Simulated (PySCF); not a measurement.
Substituent effects on chemical shifts

Parent skeleton `[CH3:1][C:2](=[O:3])[O:4][SiH3:5]`; one hydrogen on atom 1 is replaced by X. Hydrogens on one atom are averaged.

[PySCF 2.14: geometry: PBE0-D3(BJ)/def2-SVP; shieldings: GIAO PBE0/pcSseg-1; no solvent; one computed conformer; equivalent nuclei averaged; relativity neglected]

References, each an isolated molecule treated in the same way: ¹³C and ²⁹Si and ¹H against TMS; ¹⁷O against H2O.

Parent (X = H): C1 22.2, C2 177.9, O3 471.2, O4 201.7, Si5 -34.2, H(C1) 2.07, H(Si5) 4.74 ppm. Effects are Δδ = δ(X) − δ(H), positive for deshielding.

Question: Order these by the shift of H(C1), most shielded first.
A. X = CH2F
B. X = BF2
C. X = propynyl

Answer: B (+0.16 ppm), A (+0.67 ppm), C (+1.07 ppm).

Unscaled 17O shifts of doubly bonded oxygen tend to come out too high, by tens of ppm or more. Experimental scales use liquid or dissolved standards, which lie at an offset from isolated H2O (liquid H2O: subtract about 36 ppm).

Run times: 4 timed runs behind this (PBE0/pcSseg-1 NMR shielding; inputs of 11 to 16 atoms) took 11 to 25 s of wall time each, on one thread of various Arm Neoverse and Intel Xeon processors. The hosts were shared, so the times are rough.
